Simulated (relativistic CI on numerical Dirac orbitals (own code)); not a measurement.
Ra XLVIII: q coefficients and field-shift factors

These numbers are calculated, not measured: Dirac-Coulomb-Breit CI, orbitals from a KLI potential per configuration, derivatives by finite differences, unscaled Slater integrals, QED left out (own radial code, finite nucleus).

CI space (outside the closed core [Ar] 3d10): 4s2.4p6.4d5, 4s2.4p6.4d4.4f, 4s2.4p4.4d7, 4s.4p6.4d6, 4p6.4d7, 4s2.4p6.4d4.5s, 4s2.4p6.4d3.5s2, 4p6.4d5.5s2. Levels of other configurations are missing.

With x = (α/α₀)² − 1 an excitation energy changes as ω = ω₀ + qx; K = 2q/ω₀ is the relative enhancement. Terms are leading LS components, so labels can repeat. The field-shift factor is F = δν/δ⟨r²⟩ for the transition from the lowest level.

Lowest level 4s2.4p6.4d5 2D_5/2.

| Level | ω₀ (cm⁻¹) | q (cm⁻¹) | F (GHz/fm²) |
| --- | --- | --- | --- |
| 4s2.4p6.4d5 6S_5/2 | 310174 | 373400 | 22.2 |
| 4s2.4p6.4d5 4G_7/2 | 360774 | 368400 | 22.1 |
| 4s2.4p6.4d5 4D_3/2 | 364472 | 371500 | 21 |
| 4s2.4p6.4d5 2H_11/2 | 373387 | 365700 | 23.6 |
| 4s2.4p6.4d5 2G_9/2 | 392504 | 370700 | 22.9 |
| 4s2.4p6.4d5 2D_5/2 | 405076 | 375500 | 22.2 |
| 4s2.4p6.4d5 4P_1/2 | 418855 | 387500 | 21.4 |
| 4s2.4p6.4d5 2F_7/2 | 423489 | 371600 | 21.5 |
| 4s2.4p6.4d5 2D_3/2 | 492067 | 389300 | 24.2 |
| 4s2.4p6.4d5 6S_5/2 | 662844 | 739400 | 42.7 |
| 4s2.4p6.4d5 4D_7/2 | 702916 | 743200 | 42.9 |
| 4s2.4p6.4d5 4G_11/2 | 711851 | 739300 | 45 |
| 4s2.4p6.4d5 4G_9/2 | 716576 | 740500 | 43.5 |
| 4s2.4p6.4d5 4D_1/2 | 729051 | 747300 | 42.5 |
| 4s2.4p6.4d5 4P_3/2 | 734499 | 746600 | 43.5 |
| 4s2.4p6.4d5 2I_13/2 | 738721 | 737500 | 46 |
| 4s2.4p6.4d5 2F_5/2 | 742126 | 743600 | 42.8 |
| 4s2.4p6.4d5 2H_9/2 | 767424 | 743100 | 45 |
| 4s2.4p6.4d5 2G_7/2 | 778014 | 742500 | 43.1 |
| 4s2.4p6.4d5 4F_5/2 | 780214 | 744900 | 44.4 |
| 4s2.4p6.4d5 2D_3/2 | 783297 | 740000 | 40.5 |
| 4s2.4p6.4d5 4P_1/2 | 806172 | 745400 | 42.6 |
| 4s2.4p6.4d5 2G_7/2 | 811673 | 744700 | 44.7 |

At this charge energies of transitions that change n are usually good to better than 1 %, and those within a shell (Δn = 0) to a few per cent.

Which transition from the lowest level has the largest |K|?

4s2.4p6.4d5 6S_5/2 at 310174 cm⁻¹, K = 2.41.
